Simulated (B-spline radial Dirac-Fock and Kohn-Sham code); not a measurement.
# Form factor and incoherent scattering function of Bh⁷⁶⁺

System: Bh⁷⁶⁺, configuration [Ar] 3d10 4s2 4p1 (predicted ground configuration).

These are calculated numbers from a radial finite-basis atomic code; the model is Dirac-Fock orbitals of the configuration average with a finite nucleus. f₀ is the Fourier transform of the spherical electron density, S the Waller-Hartree incoherent function, and s = sin θ/λ. The electron scattering factor follows from the Mott-Bethe formula f_e = 0.023934 Å⁻¹·(Z − f₀)/s².

```
s (Å⁻¹)      f₀       S  f_e (Å)
      0  31.000   0.000        –
   0.06  30.987   0.014  505.357
   0.07  30.983   0.019  371.305
   0.08  30.978   0.024  284.300
    0.1  30.965   0.038  181.982
   0.12  30.950   0.055  126.402
   0.14  30.932   0.075   92.889
   0.17  30.899   0.110   63.024
    0.2  30.861   0.152   45.558
   0.24  30.800   0.218   31.663
   0.29  30.709   0.316   21.712
   0.34  30.601   0.432   15.818
   0.41  30.423   0.621   10.903
   0.49  30.182   0.874    7.657
   0.59  29.828   1.238    5.306
    0.7  29.373   1.693    3.792
   0.84  28.707   2.337    2.656
   1.01  27.786   3.185    1.859
   1.21  26.577   4.232    1.315
   1.45  25.008   5.498    0.933
   1.74  23.033   6.984    0.664
   2.08  20.733   8.629    0.477
   2.49  18.128  10.471    0.343
```

f₀ starts at the number of electrons, 31. The sum of ⟨r²⟩ over the electrons is 0.4737 bohr². For an ion f_e diverges as s goes to zero, because of the net charge.
